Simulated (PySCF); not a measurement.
Magnetisability: `C#CC#C[C@@H]1C=C(C)C1`, C₉H₈

Geometry:
```json
{"atom": "C1", "x (Å)": "4.888", "y (Å)": "-0.305", "z (Å)": "-0.809"}
{"atom": "C2", "x (Å)": "3.707", "y (Å)": "-0.069", "z (Å)": "-0.857"}
{"atom": "C3", "x (Å)": "2.373", "y (Å)": "0.183", "z (Å)": "-0.908"}
{"atom": "C4", "x (Å)": "1.187", "y (Å)": "0.401", "z (Å)": "-0.974"}
{"atom": "C5", "x (Å)": "-0.228", "y (Å)": "0.644", "z (Å)": "-1.008"}
{"atom": "C6", "x (Å)": "-0.788", "y (Å)": "1.500", "z (Å)": "0.112"}
{"atom": "C7", "x (Å)": "-1.554", "y (Å)": "0.530", "z (Å)": "0.605"}
{"atom": "C8", "x (Å)": "-2.516", "y (Å)": "0.404", "z (Å)": "1.724"}
{"atom": "C9", "x (Å)": "-1.119", "y (Å)": "-0.494", "z (Å)": "-0.416"}
{"atom": "H10", "x (Å)": "5.915", "y (Å)": "-0.509", "z (Å)": "-0.767"}
{"atom": "H11", "x (Å)": "-0.529", "y (Å)": "0.960", "z (Å)": "-2.012"}
{"atom": "H12", "x (Å)": "-0.596", "y (Å)": "2.523", "z (Å)": "0.375"}
{"atom": "H13", "x (Å)": "-2.194", "y (Å)": "-0.381", "z (Å)": "2.409"}
{"atom": "H14", "x (Å)": "-3.501", "y (Å)": "0.128", "z (Å)": "1.348"}
{"atom": "H15", "x (Å)": "-2.594", "y (Å)": "1.341", "z (Å)": "2.271"}
{"atom": "H16", "x (Å)": "-1.898", "y (Å)": "-0.857", "z (Å)": "-1.085"}
{"atom": "H17", "x (Å)": "-0.558", "y (Å)": "-1.339", "z (Å)": "-0.018"}
```

Computed with PySCF, GIAO B97-2/pcSseg-1 magnetisability, rotational g tensor and spin-rotation constants, non-relativistic, gas phase. Geometry: GFN2-xTB.

Q: How diamagnetic is it, and how anisotropic?

A: Isotropic -1315 × 10⁻³⁰ J/T², or -79.2 × 10⁻⁶ cm³/mol; principal values -1476, -1272, -1197 × 10⁻³⁰ J/T², anisotropy 250 × 10⁻³⁰ J/T² (root of half the summed squared differences of the principal values). The susceptibility is in cgs units.

Q: Split it along the inertial axes a, b, c into diamagnetic and paramagnetic parts about the centre of mass, with the quadrupole moment.

A: 
```
axis  χ (10⁻⁶ cm³/mol)  diamagnetic (10⁻⁶ cm³/mol)  paramagnetic (10⁻⁶ cm³/mol)  summed x² of all electrons (Å²)  quadrupole Θ (D Å)
   a             -87.6                      -336.3                        248.7                            424.2               +8.51
   b             -77.7                     -1951.2                       1873.5                             43.5               -4.20
   c             -72.3                     -1984.4                       1912.1                             35.7               -4.31
```
Anisotropies 2χaa − χbb − χcc = -25.2 and 2χbb − χaa − χcc = +4.4 × 10⁻⁶ cm³/mol. Θ is traceless in Buckingham's convention.

Q: And the rotational g tensor?

A: 
```
axis  rotational constant (GHz)        g  nuclear part  electronic part
   a                     5.5961  -0.0145        0.6393          -0.6539
   b                     0.6410  -0.0024        0.5618          -0.5642
   c                     0.6295  -0.0039        0.5615          -0.5655
```
Asymmetric top; isotopes 12C, 1H; no vibrational averaging.

Time and hardware: the PySCF run behind this (17 atoms in its input) took 38 s of wall time on one thread of Intel Xeon 6975P-C, with a peak memory of 0.93 GiB. The host was shared, so the time is rough.
